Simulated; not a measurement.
Ni3+, 25 electrons, occupied as [Ar] 3d7. All-electron calculation, non-relativistic Kohn-Sham, LDA (Slater exchange, Perdew-Wang correlation), spin-polarised, spherical densities, point nucleus; open shells are filled with parallel spins first. Program: a radial shooting solver on a logarithmic mesh with Libxc functionals.

Normalised radial functions P(r) = r R(r), r in bohr:

```
   r/bohr * 3p down, o 3d up, + 3d down (the largest magnitude, 1.22, reaches the edge; | marks zero, & curves that meet)
 0.002015                             &
 0.002562                             &
 0.003256                             &
  0.00414                             &
 0.005263                             &
  0.00669                             &
 0.008505                             &
  0.01081                             &*
  0.01374                             &*
  0.01747                             &*
  0.02221                             & *
  0.02824                             &  *
   0.0359                             &   *
  0.04563                             &     *
  0.05801                             |&      *
  0.07375                             |&        *
    0.093                             | &          *
   0.1182                             |  &          *
   0.1503                             |    &        *
   0.1911                             |       &  *
   0.2429                             |   *      +o
   0.3088                        *    |              +o
   0.3925              *              |                  &
    0.499     *                       |                     &
   0.6344  *                          |                      &
   0.8064    *                        |                    +o
    1.025          *                  |                 &
    1.303                  *          |             &
    1.657                       *     |        &
    2.106                           * |    &
    2.677                            *| o+
    3.404                             *&
```

3p down: eigenvalue -107.87 eV, 1 radial node at r = 0.273 bohr, <r> = 0.776 bohr, 90 % of the charge inside 1.20 bohr. 3d up: eigenvalue -49.072 eV, 0 radial nodes, <r> = 0.883 bohr, 90 % of the charge inside 1.49 bohr. 3d down: eigenvalue -45.792 eV, 0 radial nodes, <r> = 0.904 bohr, 90 % of the charge inside 1.54 bohr.

Run time: the run behind this took 0.12 s on one thread (processor not recorded).
